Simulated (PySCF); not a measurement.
Ga(H)2(nPr) (C3H9Ga), SMILES CC[CH2][GaH2]. Heavy atoms are numbered as in [GaH2:1][CH2:4][CH2:5][CH3:6]. Hydrogens are named by the atom that carries them.

Geometry optimised at PBE0-D3(BJ)/def2-SVP. The structure was generated by enumeration; whether it is a known compound was not checked. One conformer was computed; it need not be the lowest.

Calculation: B3LYP/def2-TZVP (PySCF).

ESP charges are fitted to the potential on shells at 1.4 to 2.0 van der Waals radii. Atomic charges (e), one atom of each kind:

```
atom        ESP fit    IAO  Löwdin  meta-Löwdin  Mulliken
----------  -------  -----  ------  -----------  --------
Ga1 (GaH2)     0.65      …    0.38         0.36      0.30
H on Ga1      -0.26  -0.15   -0.10        -0.09     -0.10
C4 (CH2)      -0.26  -0.54   -0.44        -0.41     -0.34
C5 (CH2)       0.49  -0.22   -0.32        -0.16     -0.14
C6 (CH3)      -0.42  -0.40   -0.32        -0.32     -0.31
H on C4        0.01      …    0.14         0.11      0.11
H on C5       -0.11      …    0.13         0.09      0.09
H on C6        0.08      …    0.12         0.10      0.10
```

Problem. Fill in the missing entries. (The exact figures need the calculation; the answer reports its results.)

Solution. 
- Ga1 (GaH2), IAO: 0.56
- H on C4, IAO: 0.14
- H on C5, IAO: 0.12
- H on C6, IAO: 0.13
